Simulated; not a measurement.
Q: Species: Ts. Configuration: [Rn] 5f14 6d10 7s2 7p5 (a chosen configuration; the ground configuration is not known). Calculated with a radial shooting solver on a logarithmic mesh with Libxc functionals: Dirac Kohn-Sham, PBE, spin-unpolarised, spherical densities, finite nucleus; open shells fill j = l - 1/2 first; Fermi nuclear charge, rms radius 6.13 fm (estimated from 0.836 A^(1/3) + 0.57 fm). Some entries of the table are withheld. Estimate them.

| orbital | occ. | eigenvalue (eV) | <r> (bohr) |
|---|---|---|---|
| 1s1/2 | 2 | -216200.0 | 0.008990 |
| 2s1/2 | 2 | -44939.77 | 0.03680 |
| 2p1/2 | 2 | -44031.83 | 0.02801 |
| 2p3/2 | 4 | -30005.45 | 0.04237 |
| 3s1/2 | 2 | -12176.64 | 0.09839 |
| 3p1/2 | 2 | -11683.10 | 0.09029 |
| 3p3/2 | 4 | -8264.831 | 0.1159 |
| 3d3/2 | 4 | -7443.852 | 0.09851 |
| 3d5/2 | 6 | -6896.107 | 0.1053 |
| 4s1/2 | 2 | -3565.548 | 0.2113 |
| 4p1/2 | 2 | -3312.175 | 0.2060 |
| 4p3/2 | 4 | -2323.648 | 0.2522 |
| 4d3/2 | 4 | -1920.007 | 0.2430 |
| 4d5/2 | 6 | -1768.962 | 0.2548 |
| 4f5/2 | 6 | -1241.278 | 0.2337 |
| 4f7/2 | 8 | -1196.194 | 0.2392 |
| 5s1/2 | 2 | -974.0002 | 0.4151 |
| 5p1/2 | 2 | -856.2495 | 0.4191 |
| 5p3/2 | 4 | -563.9859 | 0.5071 |
| 5d3/2 | 4 | -390.0266 | 0.5307 |
| 5d5/2 | 6 | -350.1249 | 0.5555 |
| 6s1/2 | 2 | -202.3460 | 0.8251 |
| 6p1/2 | 2 | -156.6741 | 0.8674 |
| 5f5/2 | 6 | -141.8564 | 0.6200 |
| 5f7/2 | 8 | -132.7117 | 0.6344 |
| 6p3/2 | 4 | -88.3631 | 1.081 |
| 6d3/2 | 4 | -33.5003 | 1.310 |
| 6d5/2 | 6 | -27.2744 | 1.398 |
| 7s1/2 | 2 | -23.4993 | 1.890 |
| 7p1/2 | 2 | (1) | (2) |
| 7p3/2 | 3 | (3) | (4) |

A: 
(1) 7p1/2 eigenvalue (eV): -12.1340
(2) 7p1/2 <r> (bohr): 2.217
(3) 7p3/2 eigenvalue (eV): -4.5514
(4) 7p3/2 <r> (bohr): 3.185

Timing: the calculation behind this took 0.27 s of wall time on one thread (processor not recorded).
